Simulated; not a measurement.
Start from `C[SiH](F)[ZnH]` and change one atom or group to get `C[SiH](F)Cl`.

PBE0-D4/def2-TZVP geometries, multiplicity 1.

Scalar relativity is left out up to krypton.

```json
{"property": "LUMO energy (ωB97M-V/def2-TZVPP) / eV", "`C[SiH](F)[ZnH]`": "0.20"}
{"property": "HOMO energy (PBE/def2-TZVPP) / eV", "`C[SiH](F)[ZnH]`": "-6.00"}
{"property": "HOMO energy (B3LYP/def2-TZVPP) / eV", "`C[SiH](F)[ZnH]`": "-6.90"}
{"property": "HOMO–LUMO gap (PBE0/def2-TZVPP) / eV", "`C[SiH](F)[ZnH]`": "5.76"}
{"property": "HOMO–LUMO gap (B3LYP/def2-TZVPP) / eV", "`C[SiH](F)[ZnH]`": "5.35"}
{"property": "size of the dipole moment (B3LYP/def2-TZVPP) / D", "`C[SiH](F)[ZnH]`": "1.58"}
```

(1) Give the same properties after the change, and the shifts. (Best estimate.)

Answers

(1) The program gave:
```
                                        property  `C[SiH](F)Cl`  shift
           LUMO energy (ωB97M-V/def2-TZVPP) / eV           2.46   2.26
               HOMO energy (PBE/def2-TZVPP) / eV          -7.58  -1.58
             HOMO energy (B3LYP/def2-TZVPP) / eV          -8.73  -1.83
            HOMO–LUMO gap (PBE0/def2-TZVPP) / eV           9.67   3.91
           HOMO–LUMO gap (B3LYP/def2-TZVPP) / eV           9.22   3.87
size of the dipole moment (B3LYP/def2-TZVPP) / D           2.06   0.48
```

With PBE0 the HOMO falls by 1.90 eV and the LUMO rises by 2.02 eV, so the gap widens by about 3.92 eV. PBE moves the HOMO by -1.58 eV and ωB97M-V by -2.10 eV. Dipoles are sizes alone; their direction can turn.

B3LYP here is the variant with VWN-RPA as its local correlation; programs differ in this.

Positive LUMOs are unbound, so they and the gaps depend on the basis.

Wall times of runs on species here (8 to 9 atoms): PBE0-D4/def2-TZVPP single point (2 runs), 2.3 to 2.4 s each on 2 to 4 threads; B97M-V/def2-TZVPP single point, 8 s on 2 threads; wB97M-V/def2-TZVPP single point (2 runs), 9 to 9.5 s each on 2 to 4 threads; PBE0-D4/def2-TZVP relaxation (2 runs), 14 to 16 s each on 2 to 4 threads; PBE0-D4/def2-TZVP vibrational analysis, 1.7 min on 2 threads. The processor was Arm Neoverse V2 (where recorded). Some hosts were shared, and the program was a development build.
